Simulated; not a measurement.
The numbers below are computed, except where a source is named.
The lawrencium ion Lr13+, configuration [Hg] 5f8 6p2 (not the ground configuration). Code: a radial shooting solver on a logarithmic mesh with Libxc functionals. Model: scalar-relativistic Kohn-Sham, PBE, spin-polarised, spherical densities, finite nucleus; open shells are filled with parallel spins first (spin-orbit coupling, left out, can overturn this in heavy ions); Fermi nuclear charge, rms radius 5.95 fm (estimated from 0.836 A^(1/3) + 0.57 fm).

Normalised radial functions P(r) = r R(r), r in bohr:

r,5d down,6s down,5f down
0.001142,0.0001,0.1248,0.0000
0.001759,0.0002,0.1520,0.0000
0.002688,0.0007,0.1745,0.0000
0.004107,0.0021,0.1819,0.0000
0.006275,0.0062,0.1566,0.0001
0.009666,0.0182,0.0751,0.0003
0.01477,0.0501,-0.0669,0.0014
0.02257,0.1274,-0.2218,0.0059
0.03449,0.2833,-0.2469,0.0231
0.05312,0.5072,0.0133,0.0817
0.08118,0.5865,0.3498,0.2327
0.124,0.1440,0.1321,0.5008
0.1895,-0.6759,-0.4758,0.6950
0.292,-0.5785,-0.0176,0.3447
0.4461,0.8071,0.7144,-0.5996
0.6817,1.4144,-0.3713,-1.2305
1.042,0.6602,-1.2137,-0.9115
1.605,0.0911,-0.5083,-0.2819
2.452,0.0026,-0.0447,-0.0272
3.747,0.0000,-0.0005,-0.0004

5d down: eigenvalue -392.74 eV, 2 radial nodes at r = 0.134, 0.355 bohr, <r> = 0.680 bohr, 90 % of the charge inside 0.978 bohr. 6s down: eigenvalue -281.00 eV, 5 radial nodes at r = 0.0123, 0.0523, 0.135, 0.294, 0.616 bohr, <r> = 1.05 bohr, 90 % of the charge inside 1.46 bohr. 5f down: eigenvalue -235.95 eV, 1 radial node at r = 0.347 bohr, <r> = 0.817 bohr, 90 % of the charge inside 1.22 bohr.

Cost: the run behind this took 0.4 s on one thread (processor not recorded).
